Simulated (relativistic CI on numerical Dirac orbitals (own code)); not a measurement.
Method of calculation: Dirac-Coulomb-Breit CI, orbitals from a KLI potential per configuration, a model potential for QED, unscaled Slater integrals (own radial code, finite nucleus).

The strongest absorption lines from the ground level of an ion, among the configurations computed and to levels below about 1170 eV (vacuum wavelength in Å, gf): 19.561 (1.8), 20.950 (1.9), 20.994 (5.2), 21.025 (6.2), 23.578 (3), 23.619 (0.71), 24.349 (0.93), 47.805 (2.7).

(1) Which ion is it?
A. Og⁵⁵⁺
B. Fl⁴⁹⁺
C. Ds⁴⁵⁺
D. Og⁵³⁺

Answers

(1) D. Og⁵³⁺ has 65 electrons and the ground level 4f¹⁴5s²5p³ ²P°3/2; the strongest line goes to 4f¹⁴5s²5p²5d ²D5/2. The pattern of lines fixes the number of electrons, and along that sequence the line energies rise steadily with the charge (about as its square where n changes within one kind of shell, about linearly where n is kept but much faster in heavy ions where fine structure, which grows about as Z⁴, sets the gap, and irregularly where shells cross), which fixes Z. Configurations outside the model, such as inner-shell arrays, can give stronger lines. At this charge energies of transitions that change n are usually good to better than 1 %, and those within a shell (Δn = 0) to a few per cent.

LS names give the leading component of a level, which can be under half, so a name can repeat, a term be missing and a line seem to break the LS rules.

The run behind this took 0.89 s (wall time) on one thread (processor not recorded).
